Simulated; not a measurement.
Results of a calculation; reference values are marked as such.
All-electron atom: the nobelium ion No19+ in [Hg] 5f3 (the NIST ground configuration). Level of theory: scalar-relativistic Kohn-Sham, exchange-only LDA, spin-polarised, spherical densities, point nucleus; open shells are filled with parallel spins first (spin-orbit coupling, left out, can overturn this in heavy ions) (a radial shooting solver on a logarithmic mesh with Libxc functionals).

Unscreened Slater integrals over Kohn-Sham orbitals (cm^-1). They are taken over the spin-up orbitals.

F0(5f,5f): 255610
F2(5f,5f): 133320
F4(5f,5f): 90324
F6(5f,5f): 67732
F0(5f,6s): 217180
G3(5f,6s): 53945
F0(5f,5d): 271710
F2(5f,5d): 140520
F4(5f,5d): 95065
G1(5f,5d): 174380
G3(5f,5d): 110840
G5(5f,5d): 80459
F0(5f,5p): 283100
F2(5f,5p): 141720
G2(5f,5p): 128780
G4(5f,5p): 89098
F0(6s,6s): 196800
F0(6s,5d): 225490
G2(6s,5d): 40286
F0(6s,5p): 231010
G1(6s,5p): 24996
F0(5d,5d): 292210
F2(5d,5d): 155220
F4(5d,5d): 106890
F0(5d,5p): 307040
F2(5d,5p): 161950
G1(5d,5p): 203590
G3(5d,5p): 129340
F0(5p,5p): 325290
F2(5p,5p): 175100

Derived for the open shells (J is the average intra-shell exchange parameter used in DFT+U). 5f: F4/F2 = 0.677, F6/F2 = 0.508, J = (286 F2 + 195 F4 + 250 F6)/6435 = 11290 cm^-1.

Time and hardware: the calculation behind this took 0.36 s on one thread (processor not recorded).
